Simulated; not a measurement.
Ra II, configuration [Rn] 7s1 (the NIST ground configuration).

All-electron calculation, Dirac Kohn-Sham, PBE, spin-unpolarised, spherical densities, point nucleus. Program: a radial shooting solver on a logarithmic mesh with Libxc functionals.

Energy parts (eV):
part                       energy
total                  -681647.24
kinetic                 817725.60
electron-nucleus      -1744041.72
Hartree                 256684.62
exchange-correlation    -12015.73

Orbitals (lengths in bohr, moments of r in powers of bohr; <r^-3> diverges for s and p1/2; r(max) is where P^2 peaks):
orbital,occ.,eigenvalue (eV),r(max),<1/r>,<r^2>,<r^-3>
1s1/2,2,-104028.9,0.008768,113.8,0.0002958,-
2s1/2,2,-19102.04,0.05186,28.49,0.004392,-
2p1/2,2,-18388.26,0.03743,28.40,0.003055,-
2p3/2,4,-15311.58,0.04586,21.65,0.004227,30080
3s1/2,2,-4741.409,0.1461,10.40,0.02841,-
3p1/2,2,-4418.462,0.1356,10.30,0.02565,-
3p3/2,4,-3718.075,0.1525,8.523,0.03185,7319
3d3/2,4,-3200.205,0.1177,8.426,0.02405,1296
3d5/2,6,-3055.052,0.1223,8.052,0.02571,1022
4s1/2,2,-1167.254,0.3264,4.445,0.1334,-
4p1/2,2,-1023.999,0.3229,4.331,0.1340,-
4p3/2,4,-845.7047,0.3561,3.719,0.1628,1879
4d3/2,4,-615.6671,0.3450,3.533,0.1647,308.2
4d5/2,6,-582.5679,0.3548,3.402,0.1742,236.9
4f5/2,6,-281.4904,0.3060,3.112,0.1749,56.29
4f7/2,8,-273.2613,0.3103,3.062,0.1799,52.96
5s1/2,2,-247.0213,0.6897,1.928,0.5997,-
5p1/2,2,-193.8355,0.7143,1.813,0.6631,-
5p3/2,4,-154.7449,0.7869,1.589,0.8105,409.3
5d3/2,4,-77.7860,0.8679,1.352,1.092,52.64
5d5/2,6,-72.2391,0.8930,1.304,1.163,39.85
6s1/2,2,-40.4051,1.521,0.7852,3.143,-
6p1/2,2,-26.3522,1.689,0.6815,4.107,-
6p3/2,4,-20.6786,1.895,0.5930,5.255,57.27
7s1/2,1,-7.6969,3.834,0.2916,20.75,-

The highest occupied level is 7s1/2 at -7.697 eV. Summed over all electrons, <r^2> = 79.28 bohr^2, which gives a Langevin (diamagnetic) susceptibility term of -62.8 x 10^-6 cm^3/mol. For comparison, the ionisation energy in NIST's Atomic Spectra Database is 10.147 eV (measured). In exact Kohn-Sham theory the highest level is minus the ionisation energy, but local and semilocal functionals leave it too shallow, through self-interaction and a potential that decays too fast; potentials with the right tail come closer.

Beside tabulated values, note that spin-unpolarised runs miss the spin-polarisation part of the exchange energy of open shells.

Cost: the run behind this took 0.26 s of wall time on one thread (processor not recorded).
